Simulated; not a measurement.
V(OEt)4 (C8H20O4V). Total charge 0; doublet. Geometry PBE-D4/def2-SVP; atoms count from 1.

```xyz
33

C    -3.1101    0.0461    0.2719
C    -3.0607   -1.4472   -0.0410
C     0.8324    2.7162   -0.5666
C    -0.0342    3.6135    0.3097
C     0.9028   -1.3333   -2.3116
C     2.0665   -0.4654   -2.7771
C     0.7794   -0.9971    2.3692
C     1.6881   -2.1505    2.7757
O    -1.8306    0.6392    0.3981
O     0.9821    1.4186   -0.0103
O    -0.1461   -0.5538   -1.7564
O     0.3072   -1.1928    1.0461
V    -0.2062    0.0851   -0.0898
H    -3.6618    0.2210    1.2254
H    -3.6743    0.5863   -0.5250
H    -4.0852   -1.8669   -0.1065
H    -2.5472   -1.6286   -1.0075
H    -2.5080   -1.9962    0.7488
H     1.8530    3.1497   -0.6844
H     0.4000    2.6415   -1.5944
H    -0.1341    4.6230   -0.1391
H    -1.0462    3.1751    0.4278
H     0.4143    3.7236    1.3182
H     1.2526   -2.0824   -1.5613
H     0.4776   -1.9052   -3.1682
H     2.8655   -1.0890   -3.2273
H     1.7276    0.2678   -3.5369
H     2.4980    0.0979   -1.9249
H     1.3280   -0.0270    2.4401
H    -0.0937   -0.9300    3.0617
H     2.0442   -2.0191    3.8179
H     1.1468   -3.1158    2.7091
H     2.5721   -2.2041    2.1085
```

Single mean-field runs in def2-TZVP are fitted with def2-universal-jkfit. Another isomer (doublet) lies 0.05 eV lower at PBE0-D4/def2-TZVP; other spin states weren't run for this one.

(1) Estimate the Mulliken populations of the heavy atoms from the PBE0/def2-TZVP orbitals of the program.

(2) Where does the spin sit?

(3) And the Mayer bond orders between heavy atoms (over 0.3)?

Results:

(1) 
| atom | charge (e) | spin (α − β) | d electrons |
| --- | --- | --- | --- |
| C1 | -0.04 | 0.01 | – |
| C2 | -0.36 | 0.00 | – |
| C3 | -0.02 | 0.01 | – |
| C4 | -0.37 | 0.00 | – |
| C5 | -0.01 | 0.01 | – |
| C6 | -0.37 | 0.00 | – |
| C7 | -0.03 | 0.01 | – |
| C8 | -0.35 | 0.00 | – |
| O9 | -0.53 | -0.02 | – |
| O10 | -0.52 | -0.03 | – |
| O11 | -0.52 | -0.03 | – |
| O12 | -0.51 | -0.03 | – |
| V13 | 1.25 | 1.08 | 3.13 |
Mulliken values depend strongly on the basis.

(2) Summed by element: C 0.04, O -0.11, V 1.08, H -0.01, of 1 unpaired in all. Largest on single atoms: V13 1.08, O11 -0.03, O12 -0.03.

(3) O9–V13 0.98 (1.78 Å); O10–V13 1.00 (1.79 Å); O11–V13 1.02 (1.79 Å); O12–V13 1.02 (1.79 Å); C1–C2 1.01 (1.53 Å); C1–O9 0.97 (1.42 Å); C3–C4 1.02 (1.52 Å); C3–O10 0.94 (1.42 Å); C5–C6 1.02 (1.52 Å); C5–O11 0.95 (1.42 Å); C7–C8 1.01 (1.52 Å); C7–O12 0.94 (1.42 Å).
